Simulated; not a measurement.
All-electron atom: Mn3+ in [Ar] 3d4.

Method: non-relativistic Kohn-Sham, OLYP, spin-polarised, spherical densities, point nucleus; open shells are filled with parallel spins first; computed with a radial shooting solver on a logarithmic mesh with Libxc functionals.

Energy parts (eV):
total: -31269.819
kinetic: 31247.597
electron-nucleus: -73514.162
Hartree: 12393.895
exchange-correlation: -1397.149

Orbitals (lengths in bohr, moments of r in powers of bohr; <r^-3> diverges for s and p1/2):
\begin{tabular}{lrrrrr}
orbital & occ. & eigenvalue (eV) & <1/r> & <r^-3> & <r^2> \\ \hline
1s up & 1 & -6409.447 & 24.51 & - & 0.005085 \\
1s down & 1 & -6409.458 & 24.51 & - & 0.005085 \\
2s up & 1 & -771.3825 & 5.219 & - & 0.09422 \\
2s down & 1 & -769.1688 & 5.234 & - & 0.09368 \\
2p up & 3 & -666.4945 & 5.167 & 403.8 & 0.07584 \\
2p down & 3 & -664.8786 & 5.179 & 405.7 & 0.07531 \\
3s up & 1 & -122.2367 & 1.658 & - & 0.8304 \\
3s down & 1 & -117.1859 & 1.646 & - & 0.8395 \\
3p up & 3 & -92.0264 & 1.542 & 51.28 & 0.9232 \\
3p down & 3 & -87.0022 & 1.526 & 49.85 & 0.9438 \\
3d up & 4 & -43.3131 & 1.259 & 4.931 & 1.300 \\
3d down & 0 & -38.5997 & 1.211 & 4.584 & 1.481 \\
4s up & 0 & -30.3957 & 0.5563 & - & 6.339 \\
4s down & 0 & -30.0913 & 0.5450 & - & 6.362 \\
4p up & 0 & -23.9663 & 0.4845 & 5.919 & 8.166 \\
\end{tabular}

The highest occupied level is 3d up at -43.313 eV. Summed over all electrons, <r^2> = 13.12 bohr^2, which gives a Langevin (diamagnetic) susceptibility term of -10.4 x 10^-6 cm^3/mol. For comparison, the ionisation energy in NIST's Atomic Spectra Database is 51.2 eV (semi-empirical). In exact Kohn-Sham theory the highest level is minus the ionisation energy, but local and semilocal functionals leave it too shallow, through self-interaction and a potential that decays too fast; potentials with the right tail come closer.

Cost: the calculation behind this took 0.12 s on one thread (processor not recorded).
